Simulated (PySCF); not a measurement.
The aim was a calculation of ammonia borane (H6BN), singlet, at a GFN2-xTB geometry with B3LYP/6-31G*, TDA in PySCF.

Input for PySCF:
```python
from pyscf import gto, scf, dft, tdscf

mol = gto.Mole()
mol.atom = '''
    B    -0.914349    0.116302   -0.019613
    N     0.730432   -0.092908    0.015668
    H    -1.313250   -0.629615   -0.857508
    H    -1.084705    1.262016   -0.295112
    H    -1.295271   -0.162636    1.073398
    H     0.928143   -1.058829    0.247430
    H     1.119424    0.524376    0.718129
    H     1.104377    0.133537   -0.897947
'''
mol.basis = '6-31g*'
mol.charge = 0
mol.spin = 0
mol.verbose = 4
mol.build()

mf = dft.RKS(mol)
mf.xc = 'b3lyp'
mf.kernel()
td = mf.TDA()
td.nstate = 5
td.kernel()
td.analyze()
```

Output, abridged:

```
PySCF version 2.14.0

[INPUT] verbose = 4
[INPUT] num. atoms = 8
[INPUT] num. electrons = 18
[INPUT] charge = 0
[INPUT] spin (= nelec alpha-beta = 2S) = 0
[INPUT] symmetry False subgroup None
[INPUT] Mole.unit = angstrom
[INPUT] Symbol           X                Y                Z      unit          X                Y                Z       unit  Magmom
[...]
nuclear repulsion = 40.7879037785809
number of shells = 24
number of NR pGTOs = 78
number of NR cGTOs = 40
basis = 6-31g*
ecp = {}

******** <class 'pyscf.dft.rks.RKS'> ********
method = RKS
initial guess = minao
damping factor = 0
level_shift factor = 0
DIIS = <class 'pyscf.scf.diis.CDIIS'>
diis_start_cycle = 1
diis_space = 8
diis_damp = 0
SCF conv_tol = 1e-09
SCF conv_tol_grad = None
SCF max_cycles = 50
direct_scf = True
direct_scf_tol = 1e-13
XC library pyscf.dft.libxc version 7.1.2
    S. Lehtola, C. Steigemann, M. J. T. Oliveira, and M. A. L. Marques,  SoftwareX 7, 1–5 (2018)
XC functionals = b3lyp
    P. J. Stephens, F. J. Devlin, C. F. Chabalowski, and M. J. Frisch,  J. Phys. Chem. 98, 11623 (1994)
radial grids:
    Treutler-Ahlrichs [JCP 102, 346 (1995); DOI:10.1063/1.469408] (M4) radial grids

becke partition: Becke, JCP 88, 2547 (1988); DOI:10.1063/1.454033
pruning grids: <function nwchem_prune>
grids dens level: 3
symmetrized grids: False
atomic radii adjust function: <function treutler_atomic_radii_adjust>
small_rho_cutoff = 0
Set gradient conv threshold to 3.16228e-05
Initial guess from minao.
tot grids = 86800
init E= -83.0965925897173
[...]
cycle= 1 E= -83.1627231540465  delta_E= -0.0661  |g|= 0.366  |ddm|= 2.06
[...]
cycle= 2 E= -83.1828529838856  delta_E= -0.0201  |g|= 0.293  |ddm|= 0.75
[...]
cycle= 3 E= -83.209771635016  delta_E= -0.0269  |g|= 0.0395  |ddm|= 0.332
[...]
cycle= 4 E= -83.2100779798185  delta_E= -0.000306  |g|= 0.0203  |ddm|= 0.0445
[...]
cycle= 5 E= -83.2101674429755  delta_E= -8.95e-05  |g|= 0.00145  |ddm|= 0.0132
[...]
cycle= 6 E= -83.2101680322671  delta_E= -5.89e-07  |g|= 0.000149  |ddm|= 0.00154
[...]
cycle= 7 E= -83.2101680382273  delta_E= -5.96e-09  |g|= 2.41e-05  |ddm|= 0.000162
[...]
cycle= 8 E= -83.2101680383601  delta_E= -1.33e-10  |g|= 1.59e-06  |ddm|= 1.92e-05
[...]
Extra cycle  E= -83.2101680383608  delta_E= -7.67e-13  |g|= 1.42e-06  |ddm|= 2.66e-06
converged SCF energy = -83.2101680383608
<class 'pyscf.tdscf.rks.TDA'> does not have attributes  nstate

******** <class 'pyscf.tdscf.rks.TDA'> for <class 'pyscf.dft.rks.RKS'> ********
nstates = 3 singlet
deg_eia_thresh = 1.000e-03
wfnsym = None
conv_tol = 1e-05
eigh lindep = 1e-12
eigh level_shift = 0
eigh max_cycle = 100

Excitation energies (eV)
[7.04943006 7.04948561 9.08594218]

** Singlet excitation energies and oscillator strengths **
Excited State   1:      7.04943 eV    175.88 nm  f=0.0005
       9 -> 10       -0.70635
Excited State   2:      7.04949 eV    175.88 nm  f=0.0005
       8 -> 10        0.70635
Excited State   3:      9.08594 eV    136.46 nm  f=0.0000
       8 -> 11        0.21151
       8 -> 12        0.45229
       9 -> 11       -0.45360
       9 -> 12        0.21145

** Transition electric dipole moments (AU) **
state          X           Y           Z        Dip. S.      Osc.
  1         0.0057      0.0484      0.0214      0.0028      0.0005
  2         0.0037      0.0211     -0.0488      0.0028      0.0005
  3        -0.0000     -0.0001     -0.0000      0.0000      0.0000

** Transition velocity dipole moments (imaginary part, AU) **
state          X           Y           Z        Dip. S.      Osc.
  1         0.0024      0.0203      0.0090      0.0005      0.0013
  2         0.0016      0.0088     -0.0204      0.0005      0.0013
  3        -0.0000     -0.0000     -0.0000      0.0000      0.0000

** Transition magnetic dipole moments (imaginary part, AU) **
state          X           Y           Z
  1        -0.0601     -0.3401      0.7862
  2         0.0920      0.7811      0.3449
  3        -0.3674      0.0465     -0.0074
```

What went wrong, and how is it mended?

td.nstate is no attribute, so the default of three states ran. The run ends without an error and gives excitation energies of 7.05, 7.05, 9.09 eV, where the correct input gives 7.05, 7.05, 9.09, 9.10, 9.13 eV. Mend: td.nstates.
```diff
 td = mf.TDA()
-td.nstate = 5
+td.nstates = 5
 td.kernel()
```
